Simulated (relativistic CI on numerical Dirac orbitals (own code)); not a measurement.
**Level scheme of Fr**

Computed by Dirac-Coulomb-Breit CI, orbitals from a KLI potential per configuration, a model potential for QED, valence Slater integrals scaled by 0.85, configuration energies shifted to the measured levels that pair with them (semi-empirical) (own radial code, finite nucleus).

CI space (outside the closed core [Rn]): 7s, 7p, 8p, 7d, 6d, 8s, 9s, 9p, 8d, 6f, 5g, 5f, 9d, 7f. Levels of other configurations are missing.

The lowest level is 7s 2S_1/2, with 100 % of that term; Hund's rules for 7s give 2S with J = 1/2, in agreement.

| No. | Configuration | Term | J | E (eV) | % | Next component (%) |
| --- | --- | --- | --- | --- | --- | --- |
| 1 | 7s | 2S | 1/2 | 0.0000 | 100 |  |
| 2 | 7p | 2P° | 1/2 | 1.5509 | 100 |  |
| 3 | 7p | 2P° | 3/2 | 1.6927 | 100 |  |
| 4 | 6d‡ | 2D | 5/2 | 2.1105 | 99 | 1 7d 2D |
| 5 | 6d‡ | 2D | 3/2 | 2.1483 | 100 |  |
| 6 | 8s‡ | 2S | 1/2 | 2.4398 | 100 |  |
| 7 | 8p | 2P° | 1/2 | 2.8766 | 100 |  |
| 8 | 8p | 2P° | 3/2 | 2.9223 | 100 |  |
| 9 | 7d‡ | 2D | 5/2 | 3.0397 | 99 | 1 6d 2D |
| 10 | 7d‡ | 2D | 3/2 | 3.0562 | 100 |  |
| 11 | 5f‡ | 2F° | 7/2 | 3.1478 | 100 |  |
| 12 | 5f‡ | 2F° | 5/2 | 3.1482 | 100 |  |
| 13 | 9s‡ | 2S | 1/2 | 3.1983 | 100 |  |
| 14 | 9p‡ | 2P° | 1/2 | 3.4093 | 100 |  |
| 15 | 9p‡ | 2P° | 3/2 | 3.4277 | 100 |  |
| 16 | 8d‡ | 2D | 5/2 | 3.4557 | 100 |  |
| 17 | 8d‡ | 2D | 3/2 | 3.4777 | 99 | 1 9d 2D |
| 18 | 6f‡ | 2F° | 7/2 | 3.5356 | 100 |  |
| 19 | 6f‡ | 2F° | 5/2 | 3.5359 | 100 |  |
| 20 | 5g‡ | 2G | 9/2 | 3.6612 | 100 |  |
| 21 | 5g‡ | 2G | 7/2 | 3.6612 | 100 |  |
| 22 | 9d‡ | 2D | 5/2 | 3.6899 | 100 |  |
| 23 | 9d‡ | 2D | 3/2 | 3.7087 | 99 | 1 8d 2D |
| 24 | 7f‡ | 2F° | 7/2 | 3.7451 | 100 |  |
| 25 | 7f‡ | 2F° | 5/2 | 3.7453 | 100 |  |

Energies count from the lowest computed level; ° marks odd parity. ‡ marks configurations that were not tied to measured data.

The mean weight of the leading LS term, summed over parents, in these 25 levels is 100 %, and that of the leading jj configuration (from the same eigenvectors) 100 %.

Configurations whose levels could be paired with our table of measured levels were shifted onto them, all but the ground configuration, by the median error of their levels; single terms can still be off by 1,000 to 2,000 cm⁻¹ or more, and rates follow the energies as ν³ (E1, M1) or ν⁵ (E2). The others borrow a shift and can be off by several thousand cm⁻¹ or more. The fine structure of a lone outer electron comes out too small, for d and f at times inverted, and misplaced configurations move strength between like terms. 4 of the 4 excited levels that our extract of the measured tables holds in this range could be paired (the sources list more); they are missed by 180 cm⁻¹ on average and 272 at most, after the shifts were fitted to these levels, and levels without a partner can miss by more.

Time and hardware: the calculation behind this needed 1.9 s of wall time on one thread (processor not recorded).
